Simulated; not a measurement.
The numbers below are computed, except where a source is named.
Task: The radium ion Ra3+, configuration [Xe] 4f14 5d10 6p5 6d2 (not the ground configuration). Code: a radial shooting solver on a logarithmic mesh with Libxc functionals. Model: Dirac Kohn-Sham, BP86, spin-unpolarised, spherical densities, point nucleus; open shells fill j = l - 1/2 first.

Spin-orbit splittings of the eigenvalues, e(l+1/2) - e(l-1/2), with zeta = 2 splitting/(2l+1) and mean radii in bohr:

shell  occ.  splitting (eV)  zeta (eV)  <r> j=l-1/2  <r> j=l+1/2
2p        6               ?          ?      0.04920      0.05889
3p        6           700.6      467.1       0.1480       0.1655
3d       10           145.2      58.07       0.1431       0.1484
4p        6           178.4      118.9       0.3429       0.3785
4d       10           33.11      13.24       0.3778       0.3888
4f       14           8.235      2.353       0.3849       0.3905
5p        6           39.28      26.19       0.7669       0.8470
5d       10           5.653      2.261       0.9704       0.9997
5f        0          0.4887     0.1396        1.675        1.706
6p        5           6.849      4.566        1.796        1.990
6d        2          0.7197     0.2879        2.623        2.692

Estimate the 2p splitting.

Result: 3078 eV (zeta = 2052 eV).

Run time: the run behind this took 0.2 s on one thread (processor not recorded).
